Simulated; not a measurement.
Compare A (`[CH3][Ga]([SiH3])[SH]`) with its isomer B (`[SiH3]C[S][GaH2]`).

Isolated molecules relaxed with PBE0-D4/def2-TZVP; ΔE leaves out vibrations. CBS: MP2 limit from def2 TZ/QZ plus the TZ coupled-cluster correction, frozen cores. DFT in def2-TZVPP. B3LYP here is the variant with VWN-RPA as its local correlation; programs differ in this. For Ga outer-core shells are correlated without core-valence functions, which leaves a few kJ/mol of doubt a bond. Scalar relativity is left out up to krypton. Each species was taken in one conformer, which may not be the lowest.

Q: Which is lower in electronic energy at CCSD(T)/CBS, and by how much? (An estimate is asked.)

A: the program gave: A, by 19.4 kcal/mol.

Q: Give E(B) − E(A) in kcal/mol with CCSD(T)/def2-TZVPP, PBE-D4, CCSD/def2-TZVPP, B2PLYP, B3LYP-D4, r2SCAN-D4, B3LYP. (An estimate is asked.)

A: Computed: CCSD(T)/def2-TZVPP 19.9, PBE-D4 20.0, CCSD/def2-TZVPP 20.1, B2PLYP 19.7, B3LYP-D4 18.7, r2SCAN-D4 19.6, B3LYP 20.4. None reverses the order clearly.

Largest T1 diagnostic: 0.013.

In def2-TZVPP, CCSD(T) changes the Hartree–Fock value by +1.8 kcal/mol (the triples alone add −0.2 kcal/mol) and MP2 changes it by +1.0 kcal/mol. The D4 term adds −1.7 kcal/mol with B3LYP and −0.8 kcal/mol with PBE0; it sums over pairs of atoms, weighted by their polarisabilities, and B3LYP, whose exchange is more repulsive, gets the larger term.

Wall times of runs on species here (11 atoms): PBE-D4/def2-TZVPP single point (2 runs), 2.8 to 4.1 s each on 2 to 4 threads; CCSD(T)/def2-TZVPP single point (2 runs), 38 s to 2.3 min each on 2 to 4 threads, plus one NVIDIA H100 GPU for one of the runs. They ran on AMD EPYC 7R13 or Arm Neoverse V2. The hosts and some GPUs were shared, and the program was a development build.
